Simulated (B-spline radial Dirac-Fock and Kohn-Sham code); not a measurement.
## Scattering functions of Fr⁸⁺

System: Fr⁸⁺, configuration [Xe] 4f14 5d10 6s1.

Input file task.json (cfg lists n, l and occupation; rrms is the nuclear radius in fm):

```json
{"items": [{
  "Z": 87,
  "q": 8,
  "cfg": [[1, 0, 2], [2, 0, 2], [2, 1, 6], [3, 0, 2], [3, 1, 6], [3, 2, 10], [4, 0, 2], [4, 1, 6], [4, 2, 10], [4, 3, 14], [5, 0, 2], [5, 1, 6], [5, 2, 10], [6, 0, 1]],
  "A": 223,
  "rrms": 5.6951,
  "do": ["scatter"],
  "s": [0.0, 0.05, 0.1, 0.15, 0.2, 0.25, 0.3, 0.35, 0.4, 0.45, 0.5, 0.6, 0.7, 0.8, 0.9, 1.0, 1.1, 1.2, 1.4, 1.6, 1.8, 2.0, 2.5, 3.0, 3.5, 4.0, 5.0, 6.0],
  "pz": [0, 0.1, 0.14, 0.21, 0.3, 0.44, 0.63, 0.91, 1.3, 1.9, 2.8, 4.0, 5.8, 8.3, 12.0, 17.0, 25.0, 36.0, 53.0, 76.0, 110.0],
  "hv_scatter": [2000, 5000, 8047.8, 17479.3, 20000, 30000, 50000, 200000]
}]}
```

Launch: `python xray_run.py task.json out`

Level of theory: Dirac-Fock densities; a radial finite-basis atomic code. f₀ is the Fourier transform of the spherical electron density, S the Waller-Hartree incoherent function, and s = sin θ/λ. The electron scattering factor follows from the Mott-Bethe formula f_e = 0.023934 Å⁻¹·(Z − f₀)/s².

| s (Å⁻¹) | f₀ | S | f_e (Å) |
| --- | --- | --- | --- |
| 0 | 79.000 | 0.000 | – |
| 0.05 | 78.518 | 0.473 | 81.200 |
| 0.1 | 77.119 | 1.776 | 23.650 |
| 0.15 | 74.927 | 3.625 | 12.842 |
| 0.2 | 72.125 | 5.721 | 8.900 |
| 0.25 | 68.918 | 7.862 | 6.925 |
| 0.3 | 65.500 | 9.966 | 5.718 |
| 0.35 | 62.039 | 12.021 | 4.877 |
| 0.4 | 58.660 | 14.037 | 4.239 |
| 0.45 | 55.448 | 16.016 | 3.729 |
| 0.5 | 52.452 | 17.954 | 3.307 |
| 0.6 | 47.164 | 21.691 | 2.648 |
| 0.7 | 42.749 | 25.208 | 2.161 |
| 0.8 | 39.026 | 28.447 | 1.794 |
| 0.9 | 35.804 | 31.344 | 1.513 |
| 1 | 32.939 | 33.893 | 1.294 |
| 1.1 | 30.340 | 36.141 | 1.121 |
| 1.2 | 27.965 | 38.163 | 0.981 |
| 1.4 | 23.851 | 41.764 | 0.771 |
| 1.6 | 20.595 | 44.983 | 0.621 |
| 1.8 | 18.149 | 47.922 | 0.509 |
| 2 | 16.364 | 50.624 | 0.423 |
| 2.5 | 13.545 | 56.345 | 0.281 |
| 3 | 11.466 | 60.554 | 0.201 |
| 3.5 | 9.528 | 63.582 | 0.151 |
| 4 | 7.868 | 65.868 | 0.118 |
| 5 | 5.756 | 69.187 | 0.078 |
| 6 | 4.768 | 71.493 | 0.055 |

f₀ starts at the number of electrons, 79, and has fallen to half at s ≈ 0.79 Å⁻¹. The sum of ⟨r²⟩ over the electrons is 26.35 bohr². For an ion f_e diverges as s goes to zero, because of the net charge.

Values without a named source are computed, but for edge energies of neutral atoms, which are taken from tables.
